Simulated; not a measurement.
The same molecule with X = B, Ga, In. PBE0-D4/def2-TZVP geometries, multiplicity 1. Each molecule was computed in one conformer, which needn't be the lowest.

Elements past krypton have def2 core potentials. Scalar relativity is left out up to krypton.

```tsv
X	molecule	mean X–F bond length / Å	mean X–N bond length / Å	mean X–O bond length / Å	LUMO energy (PBE0/def2-TZVPP) / eV	LUMO energy (ωB97M-V/def2-TZVPP) / eV	HOMO energy (PBE/def2-TZVPP) / eV
Ga	`C[O][Ga]([NH2])[F]`	1.755	1.797	1.764	-0.66	1.10	-6.23
In	`C[O][In]([NH2])[F]`	1.956	2.000	1.961	-1.75	0.08	-6.16
```

Question: Give the row for X = B, `COB(N)F`. (An estimate is asked.)

Answer: The calculation gave: 
| X | molecule | mean X–F bond length / Å | mean X–N bond length / Å | mean X–O bond length / Å | LUMO energy (PBE0/def2-TZVPP) / eV | LUMO energy (ωB97M-V/def2-TZVPP) / eV | HOMO energy (PBE/def2-TZVPP) / eV |
| --- | --- | --- | --- | --- | --- | --- | --- |
| B | `COB(N)F` | 1.345 | 1.400 | 1.359 | 0.93 | 2.19 | -6.17 |

From B to In the mean X–F bond length rises at each step, by 0.611 Å in all; the mean X–N bond length rises at each step, by 0.600 Å in all; the mean X–O bond length rises at each step, by 0.602 Å in all; the LUMO energy (PBE0/def2-TZVPP) falls at each step, by 2.68 eV in all; the LUMO energy (ωB97M-V/def2-TZVPP) falls at each step, by 2.11 eV in all; the HOMO energy (PBE/def2-TZVPP) isn't monotonic: highest at In, lowest at Ga. Bonds lengthen as the atom grows down the group.

Positive LUMOs are unbound, so they and the gaps depend on the basis.

Wall-clock times of runs on species here (10 atoms): PBE0-D4/def2-TZVPP single point (3 runs), 3.8 to 4.3 s each on 2 threads; B97M-V/def2-TZVPP single point, 9.5 s on 2 threads; PBE0-D4/def2-TZVP relaxation (3 runs), 15 to 32 s each on one NVIDIA H100 GPU, with 2 threads; PBE0-D4/def2-TZVP vibrational analysis, 1.7 min on one NVIDIA H100 GPU, with 2 threads. The processor was AMD EPYC 7R13. The hosts and some GPUs were shared, and the program was a development build.
